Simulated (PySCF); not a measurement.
Isomers of C6H7FN2Si.

All values: PBE0/pcSseg-1 (PySCF) at GFN2-xTB geometries, gas phase, one conformer each.

Question: Rank by LUMO energy, highest first.
A. `[CH3:1][C@H:2]([F:3])/[C:4]([C:5]#[N:6])=[C:7](/[SiH3:8])[C:9]#[N:10]` with C1–C2–C4–C5 62°
B. `FCC#Cc1cncn1[SiH3]`
C. `c1(nc[nH]c1F)C#C[SiH2]C`
D. `[CH3:1][Si@:2]1([NH2:3])[CH:4]=[CH:5][C:6]([C:7]#[N:8])=[C:9]1[F:10]` with C1–Si2–N3–H 38° and -179°
E. `[CH3:1][NH:2][Si@H:3]1[CH:4]=[C:5]([F:6])[C:7]([C:8]#[N:9])=[CH:10]1` with C1–N2–Si3–C4 82°
F. `[N:1]#[C:2]/[CH:3]=[C:4](\[CH2:5][C:6]#[N:7])[CH2:8][SiH2:9][F:10]` with C3–C4–C5–C6 -119°, C3–C4–C8–Si9 -93°, C4–C8–Si9–F10 -59°

Answer: C (-0.31 eV), B (-0.90 eV), F (-1.97 eV), D (-2.31 eV), E (-2.61 eV), A (-3.14 eV).

Question: Rank by HOMO–LUMO gap, lowest first.
A. `[CH:1]#[C:2][CH2:3][n:4]1[n:5][c:6]([F:7])[cH:8][c:9]1[SiH3:10]` with C2–C3–N4–N5 102°
B. `[CH3:1][C@H:2]([F:3])/[C:4]([C:5]#[N:6])=[C:7](/[SiH3:8])[C:9]#[N:10]` with C1–C2–C4–C5 62°
C. `c1c(n([SiH3])cn1)C#CCF`
D. `[N:1]#[C:2]/[CH:3]=[C:4](/[CH2:5][C:6]#[N:7])[CH2:8][SiH2:9][F:10]` with C3–C4–C5–C6 116°, C3–C4–C8–Si9 90°, C4–C8–Si9–F10 58°
E. `[CH2:1]=[N:2][SiH2:3][c:4]1[cH:5][c:6]([F:7])[cH:8][cH:9][n:10]1` with C1–N2–Si3–C4 -121°, N2–Si3–C4–C5 -40°
F. `[CH3:1][Si@:2]1([NH2:3])[CH:4]=[CH:5][C:6]([C:7]#[N:8])=[C:9]1[F:10]` with C1–Si2–N3–H 38° and -179°

Answer: F (4.68 eV), B (5.57 eV), C (5.72 eV), E (5.93 eV), D (6.17 eV), A (6.90 eV).

Question: Rank by dipole moment, highest first.
A. `[CH3:1][C@H:2]([F:3])/[C:4]([C:5]#[N:6])=[C:7](/[SiH3:8])[C:9]#[N:10]` with C1–C2–C4–C5 62°
B. `[CH3:1][C@H:2]([F:3])/[C:4]([C:5]#[N:6])=[C:7](\[SiH3:8])[C:9]#[N:10]` with C1–C2–C4–C5 -79°
C. `[CH3:1][Si@:2]1([NH2:3])[CH:4]=[CH:5][C:6]([C:7]#[N:8])=[C:9]1[F:10]` with C1–Si2–N3–H 38° and -179°
D. `[CH3:1][NH:2][Si@H:3]1[CH:4]=[C:5]([F:6])[C:7]([C:8]#[N:9])=[CH:10]1` with C1–N2–Si3–C4 82°
E. `[CH2:1]=[N:2][SiH2:3][c:4]1[cH:5][c:6]([F:7])[cH:8][cH:9][n:10]1` with C1–N2–Si3–C4 -121°, N2–Si3–C4–C5 -40°
F. `[CH:1]#[C:2][SiH2:3][n:4]1[n:5][cH:6][c:7]([F:8])[c:9]1[CH3:10]` with C2–Si3–N4–N5 -117°

Answer: D (5.97 D), C (5.76 D), B (5.57 D), F (2.92 D), A (1.86 D), E (1.34 D).

All values together:

```
                        SMILES  μ (D)  HOMO (eV)  LUMO (eV)  lowest IAO charge (e)  highest IAO charge (e)  lowest Hirshfeld charge (e)  highest Hirshfeld charge (e)
          C=N[SiH2]c1cc(F)ccn1   1.34      -7.11      -1.18             -0.523 (N)             +0.894 (Si)                   -0.224 (N)                   +0.363 (Si)
        N#C/C=C(/CC#N)C[SiH2]F   2.65      -8.13      -1.96             -0.574 (C)             +1.105 (Si)                   -0.216 (N)                   +0.453 (Si)
        N#C/C=C(\CC#N)C[SiH2]F   5.56      -8.12      -1.97             -0.569 (C)             +1.106 (Si)                   -0.218 (N)                   +0.453 (Si)
       C[Si@]1(N)C=CC(C#N)=C1F   5.76      -6.99      -2.31             -0.827 (N)             +1.156 (Si)                   -0.308 (N)                   +0.427 (Si)
            FCC#Cc1cncn1[SiH3]   2.51      -6.62      -0.90             -0.357 (N)             +0.753 (Si)                   -0.202 (N)                   +0.386 (Si)
      CN[Si@H]1C=C(F)C(C#N)=C1   5.97      -7.22      -2.61             -0.660 (N)             +1.040 (Si)                   -0.237 (N)                   +0.396 (Si)
          C#CCn1nc(F)cc1[SiH3]   3.43      -7.32      -0.43             -0.279 (N)             +0.598 (Si)                   -0.161 (N)                   +0.315 (Si)
         C[SiH2]C#Cc1nc[nH]c1F   3.64      -6.54      -0.31             -0.715 (C)             +0.794 (Si)                   -0.208 (C)                   +0.363 (Si)
C[C@H](F)/C(C#N)=C(/[SiH3])C#N   1.86      -8.71      -3.14             -0.439 (C)             +0.634 (Si)                   -0.194 (N)                   +0.345 (Si)
C[C@H](F)/C(C#N)=C(\[SiH3])C#N   5.57      -8.50      -3.04             -0.434 (C)             +0.637 (Si)                   -0.193 (N)                   +0.322 (Si)
      C[SiH2]/C(C#N)=C(\C#N)CF   1.57      -8.64      -3.19             -0.712 (C)             +0.785 (Si)                   -0.204 (C)                   +0.366 (Si)
          C#C[SiH2]n1ncc(F)c1C   2.92      -6.83      -0.68             -0.440 (C)             +0.920 (Si)                   -0.153 (C)                   +0.423 (Si)
```

Conformers: `[CH2:1]=[N:2][SiH2:3][c:4]1[cH:5][c:6]([F:7])[cH:8][cH:9][n:10]1` with C1–N2–Si3–C4 -121°, N2–Si3–C4–C5 -40°; `[N:1]#[C:2]/[CH:3]=[C:4](/[CH2:5][C:6]#[N:7])[CH2:8][SiH2:9][F:10]` with C3–C4–C5–C6 116°, C3–C4–C8–Si9 90°, C4–C8–Si9–F10 58°; `[N:1]#[C:2]/[CH:3]=[C:4](\[CH2:5][C:6]#[N:7])[CH2:8][SiH2:9][F:10]` with C3–C4–C5–C6 -119°, C3–C4–C8–Si9 -93°, C4–C8–Si9–F10 -59°; `[CH3:1][Si@:2]1([NH2:3])[CH:4]=[CH:5][C:6]([C:7]#[N:8])=[C:9]1[F:10]` with C1–Si2–N3–H 38° and -179°; `[CH3:1][NH:2][Si@H:3]1[CH:4]=[C:5]([F:6])[C:7]([C:8]#[N:9])=[CH:10]1` with C1–N2–Si3–C4 82°; `[CH:1]#[C:2][CH2:3][n:4]1[n:5][c:6]([F:7])[cH:8][c:9]1[SiH3:10]` with C2–C3–N4–N5 102°; `[CH3:1][C@H:2]([F:3])/[C:4]([C:5]#[N:6])=[C:7](/[SiH3:8])[C:9]#[N:10]` with C1–C2–C4–C5 62°; `[CH3:1][C@H:2]([F:3])/[C:4]([C:5]#[N:6])=[C:7](\[SiH3:8])[C:9]#[N:10]` with C1–C2–C4–C5 -79°; `[CH3:1][SiH2:2]/[C:3]([C:4]#[N:5])=[C:6](\[C:7]#[N:8])[CH2:9][F:10]` with C1–Si2–C3–C4 110°, C3–C6–C9–F10 -134°; `[CH:1]#[C:2][SiH2:3][n:4]1[n:5][cH:6][c:7]([F:8])[c:9]1[CH3:10]` with C2–Si3–N4–N5 -117°.

Cost: 12 timed runs behind this (PBE0/pcSseg-1 NMR shielding; inputs of 17 atoms) took 43 to 94 s of wall time each (median 76 s), on one thread of Arm Neoverse N1 or Arm Neoverse V1. The hosts were shared with other jobs.
